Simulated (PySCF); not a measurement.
Al(H)3(OMe2) (C2H9AlO), SMILES COC.[AlH3] (of its parts, which are bonded in the computed structure), neutral, multiplicity 1. The structure is a stationary point at B3LYP-D3(BJ)/def2-SVP. The structure was generated by enumeration; whether it is a known compound was not checked.

Level of theory: B3LYP-D3(BJ)/def2-SVP (PySCF 2.14.0).

Harmonic wavenumbers (cm⁻¹): 81, 106, 191, 223, 242, 304, 467, 521, 527, 776, 783, 791, 935, 1099, 1158, 1183, 1198, 1275, 1443, 1461, 1464, 1466, 1475, 1491, 1851, 1870, 1882, 3025, 3031, 3115, 3118, 3174, 3175. Rotational constants (GHz): 8.296, 3.844, 2.860; symmetry number 1.

Question: Work out the zero-point energy and the ideal-gas rigid-rotor harmonic-oscillator thermochemistry at 298.15 K and 1 atm.

Answer: ZPE = ½ Σ hcν = ½ × 44901 cm⁻¹ = 64.19 kcal/mol. H − E(el) = 69.45 kcal/mol. Entropy in cal/(mol K): translation 38.90, rotation 25.67, vibration 17.59, total 82.17. G − E(el) = 44.95 kcal/mol. Cp = 26.83 cal/(mol K). Modes under 150 cm⁻¹ make the vibrational entropy uncertain.
